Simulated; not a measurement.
Molecule: C$_{2}$H$_{3}$, net charge 1, singlet state. This is the classical, open (C$_{2v}$) vinyl cation. The other levels were started from the B3LYP-D3(BJ) geometry and keep that symmetry, so the structure need not be a minimum at every level (at MP2 the H-bridged form lies lower). SMILES: [CH2+][CH]

Atoms: C1, C2, H3, H4, H5. Bonds: C1-C2, C1-H4, C1-H5, C2-H3.

Optimised bond lengths (Å) and angles (degrees) at several levels: HF/def2-TZVP with the program; SVWN5/def2-TZVP with the program; r2SCAN/def2-TZVP with the program; B3LYP-D3(BJ)/def2-TZVP with the program; PBE0/def2-TZVP with the program; wB97X-V/def2-TZVP with the program; MP2/def2-TZVP with the program.

```tsv
coordinate	HF/def2-TZVP	SVWN5/def2-TZVP	r2SCAN/def2-TZVP	B3LYP-D3(BJ)/def2-TZVP	PBE0/def2-TZVP	wB97X-V/def2-TZVP	MP2/def2-TZVP
C1-C2	1.254	1.246	1.251	?	1.251	1.254	1.255
C1-H4	1.086	1.118	1.103	1.101	1.102	1.101	1.101
C2-H3	1.072	1.096	1.082	?	1.083	1.085	1.082
C2-C1-H4	119.9	122.6	121.6	?	121.3	120.8	120.5
H4-C1-H5	120.2	114.8	116.7	?	117.4	118.4	118.9
```

Problem. What belongs in the gaps?

Solution. 
- C1-C2, B3LYP-D3(BJ)/def2-TZVP: 1.252
- C2-H3, B3LYP-D3(BJ)/def2-TZVP: 1.081
- C2-C1-H4, B3LYP-D3(BJ)/def2-TZVP: 121.4
- H4-C1-H5, B3LYP-D3(BJ)/def2-TZVP: 117.1
